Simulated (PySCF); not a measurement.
PySCF was given this input:
```python
from pyscf import gto, scf, cc

mol = gto.M(
    atom='''
C    -0.00000000   -0.00000000   -0.17147693
H     0.00000000    0.00000000    1.02886157
''',
    basis='aug-cc-pvtz',
    charge=1,
    verbose=4,
    max_memory=1800,
)

mf = scf.RHF(mol)
mf.kernel()

mycc = cc.CCSD(mf, frozen=1)
mycc.kernel()
print('E(CCSD) = %.10f' % mycc.e_tot)
```

**Question.** What does this run give for the SCF-reference Mulliken (on the basis functions themselves) charges in atom order, nuclear repulsion energy, SCF-reference HOMO-LUMO gap, SCF-reference HOMO energy, total energy?

**Answer.** 
| Quantity | Result |
|---|---|
| SCF-reference Mulliken (on the basis functions themselves) charges in atom order | C1 0.45, H2 0.55 |
| nuclear repulsion energy | 2.6451 Eh |
| SCF-reference HOMO-LUMO gap | 14.59 eV |
| SCF-reference HOMO energy | -23.54 eV |
| total energy | -38.0201 Eh |
